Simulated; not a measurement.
Values are calculated unless marked as measured or tabulated.
The meitnerium anion Mt- inside a hard spherical wall (all orbitals vanish at R), configuration held at [Rn] 5f14 6d8 7s2 and not refilled when levels cross. Level of theory: scalar-relativistic Kohn-Sham, LDA (Slater exchange, VWN5 correlation), spin-polarised, spherical densities, point nucleus; open shells are filled with parallel spins first (spin-orbit coupling, left out, can overturn this in heavy ions) (a radial shooting solver on a logarithmic mesh with Libxc functionals). Eigenvalues in eV for spin up, with the zero of energy where the potential of the charges vanishes at infinity; a dash marks a level that is unbound or too diffuse for the functional's potential to be trusted. A positive occupied level is held by the wall or, in an anion where self-interaction has pushed it up, behind a barrier. The pressure on the wall is -dE/dV.

R (bohr),E (hartree),kinetic (hartree),e(6p),e(5f),e(7s),e(6d),"e(7p, empty)","e(7d, empty)",pressure (GPa)
10,-43681.3217,57310.017,-42.831,-41.663,-1.645,1.288,4.066,6.938,0.0336
8,-43681.3138,57310.064,-42.403,-41.229,-1.321,1.667,5.032,9.766,0.319
6,-43681.2535,57310.413,-40.716,-39.486,0.036,3.153,7.874,16.661,4.93
3,-43677.7834,57325.144,-18.765,-14.790,29.543,26.087,55.281,92.593,1540
2.5,-43672.6070,57346.057,-3.202,3.002,61.456,45.974,101.56,153.65,6360
1.5,-43583.7855,57672.117,151.65,133.28,418.26,250.14,542.44,661.35,306000

Run times: 6 timed runs behind this took 0.61 to 0.77 s of wall time each (median 0.67 s), on one thread (processor not recorded).
